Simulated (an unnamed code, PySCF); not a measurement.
H2Cl2GeS2 (SMILES [SH][Ge]([SH])([Cl])[Cl]), singlet, geometry from GFN2-xTB, with bond 7-3 at 2.4 times its length. Base run: CASSCF(4,5)/STO-3G in PySCF.

Input for PySCF:
```python
from pyscf import gto, scf, mcscf
import numpy

mol = gto.M(
    atom='''
S     0.181902    1.763168   -1.379021
Ge   -0.021538   -0.010410    0.006260
S     1.995381   -0.710813    0.746154
Cl   -1.014597   -1.561055   -1.067349
Cl   -1.198989    0.491154    1.710768
H     0.964861    2.430739   -0.537321
H     3.251569   -0.797594   -2.185253
''',
    basis='sto-3g',
    charge=0,
    spin=0,
    verbose=3,
)

mf = scf.RHF(mol)
mf.kernel()
mc = mcscf.CASSCF(mf, 5, 4)
mc.fix_spin_(ss=0.0)
mc.kernel()
occ = numpy.linalg.eigvalsh(mc.fcisolver.make_rdm1(mc.ci, mc.ncas, mc.nelecas))[::-1]
ss = mc.fcisolver.spin_square(mc.ci, mc.ncas, mc.nelecas)[0]
print('natural occupations', occ.round(4), ' <S^2>', round(ss, 4))
```

Programs used: unnamed code, PySCF; a row that names a program was run with it.

The base run was repeated with changes; each row names its change, and settings that it needs were set with it.

```csv
change,ΔE vs base (kcal/mol),natural occupations,<S^2> of the state
base,0.000,1.97 1.12 0.88 0.03 0.00,0.00
"active space = 4 electrons, 4 orbitals",0.205,1.97 1.12 0.88 0.03,0.00
correction = SC-NEVPT2,-38.08,1.97 1.12 0.88 0.03 0.00,0.00
conv_tol = 1e-5,0.002,1.97 1.13 0.87 0.03 0.00,0.00
"code = unnamed; correction = SC-NEVPT2, all electrons",-38.33,-,-
orbitals = fixed (CASCI),…,…,0.00
state_average = 2 states,…,-,-
"active space = 6 electrons, 6 orbitals",-9.01,1.98 1.96 1.12 0.88 0.04 0.02,0.00
"active space = 10 electrons, 9 orbitals",…,…,0.00
code = unnamed,-1.34,-,-
fix_spin_ = off,0.000,1.97 1.12 0.88 0.03 0.00,0.00
```

Question: Fill in the missing entries.

Answer: 
- orbitals = fixed (CASCI), ΔE vs base (kcal/mol): 10.53
- orbitals = fixed (CASCI), natural occupations: 2.00 1.14 0.86 0.00 0.00
- state_average = 2 states, ΔE vs base (kcal/mol): 7.49
- active space = 10 electrons, 9 orbitals, ΔE vs base (kcal/mol): -17.66
- active space = 10 electrons, 9 orbitals, natural occupations: 2.00 1.99 1.97 1.96 1.13 0.87 0.04 0.03 0.02

Active orbitals are taken around the Fermi level unless the row says otherwise; CASSCF can end in different local minima, and two programs can end on different orbitals. State-averaged rows give the lowest state.
